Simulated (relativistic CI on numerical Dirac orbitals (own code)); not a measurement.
**Inner-shell lines of Bk72+**

Method of calculation: Dirac-Coulomb-Breit CI, KLI orbitals optimised for each configuration, model QED (radiative potential, 1s self-energy scaled to tabulated hydrogen-like ionisation energies), valence Slater integrals scaled by 0.9 (own radial code, finite nucleus).

Configurations in the expansion (outside the closed core 2s2 2p6 3s2 3p6): 1s2 3d7, 1s 3d7 4p. Levels of other configurations are missing.

The table holds the strongest lines. The upper levels have an inner-shell vacancy. Auger decay, open to those above the ionisation limit, is not computed, and radiative decays to configurations outside the model are missing too. Absolute energies can be off by a few tenths of a per cent, and at this charge the scaling can make term splittings too narrow, so close lines can change order. LS names give the leading component, which can be well under half, for lower levels too. Brackets number the levels in order of energy.

```tsv
λ (Å)	Upper	Lower	A (s⁻¹)	gA (s⁻¹)
0.0944272	1s 3d7 4p 4G°_11/2 [20]	1s2 3d7 4F_9/2 [1]	2.19e+15	2.63e+16
0.0944213	1s 3d7 4p 2I°_13/2 [37]	1s2 3d7 2H_11/2 [7]	2.22e+15	3.11e+16
0.0944201	1s 3d7 4p 4G°_11/2 [34]	1s2 3d7 4F_9/2 [5]	2.13e+15	2.55e+16
0.0944192	1s 3d7 4p 4G°_9/2 [32]	1s2 3d7 4F_7/2 [4]	1.99e+15	1.99e+16
0.0944164	1s 3d7 4p 4G°_11/2 [44]	1s2 3d7 2H_11/2 [7]	1.77e+15	2.12e+16
0.0944128	1s 3d7 4p 2H°_11/2 [93]	1s2 3d7 2H_9/2 [15]	2.22e+15	2.66e+16
0.0940797	1s 3d7 4p 4G°_11/2 [71]	1s2 3d7 4F_9/2 [1]	4.55e+15	5.46e+16
0.0940793	1s 3d7 4p 2D°_5/2 [79]	1s2 3d7 2P_3/2 [2]	4.31e+15	2.59e+16
0.0940792	1s 3d7 4p 2F°_7/2 [86]	1s2 3d7 2D_5/2 [3]	4.86e+15	3.89e+16
0.094079	1s 3d7 4p 4F°_9/2 [72]	1s2 3d7 4F_9/2 [1]	4.84e+15	4.84e+16
0.0940773	1s 3d7 4p 2D°_5/2 [87]	1s2 3d7 2D_5/2 [3]	3.92e+15	2.35e+16
0.0940764	1s 3d7 4p 2F°_7/2 [74]	1s2 3d7 4F_9/2 [1]	2.79e+15	2.23e+16
0.0940751	1s 3d7 4p 2G°_9/2 [138]	1s2 3d7 2H_11/2 [7]	2.30e+15	2.30e+16
0.0940722	1s 3d7 4p 4F°_7/2 [119]	1s2 3d7 4F_7/2 [4]	4.19e+15	3.35e+16
0.0940722	1s 3d7 4p 4D°_7/2 [144]	1s2 3d7 4P_5/2 [8]	3.49e+15	2.79e+16
0.0940716	1s 3d7 4p 4G°_9/2 [120]	1s2 3d7 4F_7/2 [4]	3.37e+15	3.37e+16
0.0940709	1s 3d7 4p 2I°_13/2 [146]	1s2 3d7 2H_11/2 [7]	4.34e+15	6.07e+16
0.0940708	1s 3d7 4p 4G°_11/2 [127]	1s2 3d7 4F_9/2 [5]	4.28e+15	5.14e+16
0.0940695	1s 3d7 4p 2G°_9/2 [133]	1s2 3d7 4F_9/2 [5]	3.07e+15	3.07e+16
0.0940693	1s 3d7 4p 2F°_5/2 [178]	1s2 3d7 2D_3/2 [12]	4.05e+15	2.43e+16
0.0940689	1s 3d7 4p 2G°_7/2 [165]	1s2 3d7 2F_7/2 [10]	2.81e+15	2.25e+16
0.0940687	1s 3d7 4p 4P°_5/2 [153]	1s2 3d7 4P_5/2 [8]	3.59e+15	2.16e+16
0.0940686	1s 3d7 4p 2F°_7/2 [170]	1s2 3d7 2F_5/2 [11]	3.28e+15	2.62e+16
0.0940685	1s 3d7 4p 2G°_9/2 [167]	1s2 3d7 2F_7/2 [10]	3.34e+15	3.34e+16
0.0940669	1s 3d7 4p 2H°_11/2 [158]	1s2 3d7 2H_11/2 [7]	3.64e+15	4.37e+16
0.0940668	1s 3d7 4p 2G°_7/2 [198]	1s2 3d7 2H_9/2 [15]	2.45e+15	1.96e+16
0.0940649	1s 3d7 4p 4F°_5/2 [187]	1s2 3d7 4F_5/2 [13]	4.16e+15	2.49e+16
0.0940635	1s 3d7 4p 2G°_9/2 [211]	1s2 3d7 2G_7/2 [16]	2.18e+15	2.18e+16
0.0940627	1s 3d7 4p 4D°_7/2 [223]	1s2 3d7 2D_5/2 [18]	3.65e+15	2.92e+16
0.0940615	1s 3d7 4p 2I°_11/2 [208]	1s2 3d7 2H_9/2 [15]	4.29e+15	5.15e+16
0.0940613	1s 3d7 4p 4G°_7/2 [195]	1s2 3d7 4F_5/2 [13]	3.12e+15	2.49e+16
0.0940607	1s 3d7 4p 2G°_7/2 [214]	1s2 3d7 2G_7/2 [16]	3.35e+15	2.68e+16
0.0940592	1s 3d7 4p 2H°_9/2 [217]	1s2 3d7 2G_7/2 [16]	1.98e+15	1.98e+16
0.0940585	1s 3d7 4p 2D°_5/2 [225]	1s2 3d7 2D_5/2 [18]	3.96e+15	2.38e+16
0.094052	1s 3d7 4p 2F°_5/2 [232]	1s2 3d7 2D_3/2 [19]	4.30e+15	2.58e+16
```

Cost: the run behind this took 0.31 s (wall time) on one thread (processor not recorded).
